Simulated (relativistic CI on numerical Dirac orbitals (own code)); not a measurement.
# Slater and spin-orbit integrals, Ra15+

Computed by Dirac-Coulomb-Breit CI, separate exchange-only KLI orbitals for each configuration, model QED, unscaled Slater integrals (own radial code, finite nucleus).

Slater integrals F^k, G^k are unscaled and averaged over j, outside the closed core [Kr] 4d10 4f14; ζ comes from projecting the Hamiltonian with its Breit term on Σ l·s of the shell.

- 5s2 5p6 5d5: F^2(5d,5d) = 117650, F^4(5d,5d) = 80894, ζ(5d) = 21771 cm⁻¹; <r>(5d) = 0.8975, <r^2>(5d) = 0.9047 (bohr units).
- 5s2 5p6 5d4 5f: F^2(5d,5d) = 117810, F^4(5d,5d) = 80998, ζ(5d) = 22001, F^2(5d,5f) = 101210, F^4(5d,5f) = 67800, G^1(5d,5f) = 123470, G^3(5d,5f) = 78138, G^5(5d,5f) = 56569, ζ(5f) = 2361.7 cm⁻¹; <r>(5d) = 0.8957, <r^2>(5d) = 0.9014, <r>(5f) = 1.084, <r^2>(5f) = 1.333 (bohr units).
- 5s2 5p5 5d6: ζ(5p) = 229300, F^2(5d,5d) = 117800, F^4(5d,5d) = 81001, F^2(5p,5d) = 122880, G^1(5p,5d) = 151950, G^3(5p,5d) = 96664, ζ(5d) = 21968 cm⁻¹; <r>(5p) = 0.786, <r^2>(5p) = 0.6915, <r>(5d) = 0.896, <r^2>(5d) = 0.9018 (bohr units).

Task: Give the Racah parameters of the d shell in 5s2 5p6 5d5.

Result: B = F²/49 − 5F⁴/441 = 1484 cm⁻¹ and C = 35F⁴/441 = 6420 cm⁻¹.

Averages of the first 10 configurations, taken without configuration mixing, which lowers the lowest level and can move excited configurations by several eV; other configurations of the list can lie among them:

```csv
Configuration,Parity,States,Average energy above the lowest level (eV)
5s2 5p6 5d5,even,252,15.8
5s2 5p6 5d4 5f,odd,2940,117.6
5s2 5p5 5d6,odd,1260,123.4
5s2 5p6 5d4 6s,even,420,90.9
5s2 5p6 5d4 6p,odd,1260,122.4
5s 5p6 5d6,even,420,212.7
5s2 5p6 5d3 5f 6s,odd,3360,194.3
5s2 5p6 5d3 6s 6p,odd,1440,199.1
5s2 5p6 5d4 7s,even,420,188.6
5s2 5p6 5d3 6s2,even,120,169.1
```

Run time: the calculation behind this took 2 s of wall time on one thread of Arm Neoverse V1. The host was shared, so the time is rough.
